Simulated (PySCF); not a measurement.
Fr: excitation energy

Fr [Rn] 7s1 (2S) → Fr [Rn] 6d1 (2D), as a difference of total energies. Calculation: PySCF 2.14, in ANO-RCC-VTZP (9s8p5d3f2g, 97 functions); the spin-free X2C one-electron Hamiltonian (Gaussian nucleus). Correlated levels: valence and next inner shell: [Xe] 4f14 5d10 frozen. The calculations carry no spin-orbit coupling.

```json
{"method": "UHF", "excitation energy (eV)": "2.022"}
{"method": "MP2 (valence and next inner shell)", "excitation energy (eV)": "2.126"}
{"method": "SCS-MP2 (valence and next inner shell)", "excitation energy (eV)": "2.098"}
{"method": "CCSD (valence and next inner shell)", "excitation energy (eV)": "2.103"}
{"method": "CCSD(T) (valence and next inner shell)", "excitation energy (eV)": "2.115"}
```

Task: How much does correlation contribute at CCSD(T) (valence and next inner shell)?

Result: 2.115 − (2.022) = 0.093 eV, measured against UHF.

A first-order spin-orbit estimate (lowest level to lowest level, LS coupling) adds -0.034 eV.
